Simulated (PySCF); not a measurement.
# Property card for `CCCC1=CC=CS1(=O)=O`

Species: C7H10O2S.
SMILES with atom numbers: `[CH3:1][CH2:2][CH2:3][C:4]1=[CH:5][CH:6]=[CH:7][S:8]1(=[O:9])=[O:10]` (hydrogens: H11, H12, H13 on C1; H14, H15 on C2; H16, H17 on C3; H18 on C5; H19 on C6; H20 on C7)

Structural features include: C=C double bond and sulfone.

**GFN2-xTB geometry**

| Property | Result |
| --- | --- |
| Point group of the GFN2-xTB geometry | C1 |
| Rotational constants A, B, C of the GFN2-xTB geometry | 1.790, 1.030, 0.867 GHz |

PBE0/pcSseg-1 ground state and GIAO shieldings, non-relativistic (PySCF):

| Item | Value |
| --- | --- |
| Dipole moment | 4.47 D |
| HOMO energy | -7.42 eV |
| LUMO energy | -2.25 eV |
| HOMO–LUMO gap | 5.17 eV |
| Lowest Hirshfeld atomic charge | -0.31 e on O10 |
| Highest Hirshfeld atomic charge | +0.51 e on S8 |
| 13C chemical shifts (computed TMS as zero) by class | 158.2 (C4), 142.1 (C7), 134.5 (C6), 127.0 (C5), 33.2 (C3), 21.4 (C2), 15.5 (C1) ppm |
| 1H chemical shifts (computed TMS as zero) by class | 6.68 (H19), 6.63 (H20), 6.21 (H18), 2.79 (H16/H17), 2.00 (H14/H15), 0.98 (H11/H12/H13) ppm |
| Isotropic shieldings of nuclei other than C and H, by class | 154 (O9/O10), 164 (S8) ppm |
| Mayer bond orders between heavy atoms | C1–C2 1.05, C2–C3 1.03, C3–C4 1.03, C4–C5 1.74, C5–C6 1.09, C6–C7 1.77, C7–S8 0.86, S8–O9 1.72, S8–O10 1.75, S8–C4 0.82 |

Monoisotopic mass from the formula: 158.0402 u.

The rotational constants make it an asymmetric top with κ = (2B − A − C)/(A − C) = -0.65, nearer the prolate limit (−1). The dipole matches unit charges of opposite sign 0.93 Å apart (1 e·Å = 4.8032 D). With B = h/(8π²I), that is 505.379 GHz u Å² over I, the principal moments of inertia are 282.3, 490.7 and 583.0 u Å² (most abundant isotopes).

The structure is a single GFN2-xTB conformer in the gas phase; no vibrational or solvent corrections. NMR classes are plain means over equivalent atoms (diastereotopic ones count apart unless rotation or inversion swaps them), as if these changed places fast; in this geometry the members of some classes differ.

Conformer computed: `[CH3:1][CH2:2][CH2:3][C:4]1=[CH:5][CH:6]=[CH:7][S:8]1(=[O:9])=[O:10]`: C1–C2–C3–C4 -62°, C2–C3–C4–C5 123°.

Time and hardware: the PBE0/pcSseg-1 NMR shielding run behind this (20 atoms in its input) needed 78 s (wall time) on one thread (processor not recorded).
